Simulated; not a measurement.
A geometry optimisation was started from the structure below. GaO4, start arrangement: zigzag chain, atoms in the order O-O-Ga-O-O.

```xyz
5

O     -0.3304     0.0000    -2.8741
O      0.4955     0.0000    -1.4370
Ga    -0.3304     0.0000     0.0000
O      0.4955     0.0000     1.4370
O     -0.3304     0.0000     2.8741
```
Charge 0, spin multiplicity 2.

Method: PBE-D3(BJ)/def2-TZVP, unrestricted.

After 65 energy evaluations the energy has fallen by 98.4 kcal/mol and it ends as a complex of GaO2 + O2 (closest contact Ga3···O4 2.9 Å). Against the start: No longer counted as bonds: Ga3–O4 (1.66 → 2.91 Å). Newly counted as bonds: O1–O2 (1.66 → 1.35 Å), O1–Ga3 (2.87 → 2.09 Å), O4–O5 (1.66 → 1.22 Å). The end point (Cs): minimum of the loosely bound pieces.

Final geometry:
```xyz
5

O      0.1719     0.6650    -1.6976
O      0.4351    -0.6563    -1.6505
Ga    -1.4098    -0.3025    -0.7232
O      0.4950     0.1473     1.4327
O      0.3075     0.1465     2.6386
```

Another start of this set ends 12.9 kcal/mol lower at this level ([O][Ga]1[O]O[O]1; C2v). The run left the plane of its flat start without a push: numerical noise or an electronic solution of lower symmetry broke it. <S²> is 1.75 against 0.75 for a pure state, so the energy is that of a mixture of spin states. The multiplicity was held at 2; other spin states were not compared, and one may lie lower. Which piece holds the spin is not read from the run. Distances between the pieces and their soft modes are only loosely converged. Bonds are judged by distance (1.2 times the sum of covalent radii, 1.32 for bridging hydrogen, 1.5 where pieces are held stiffly; atoms across a flat four-ring of two O, N, S or halogen bridges, and doubly bridged s-block atoms, are not joined).
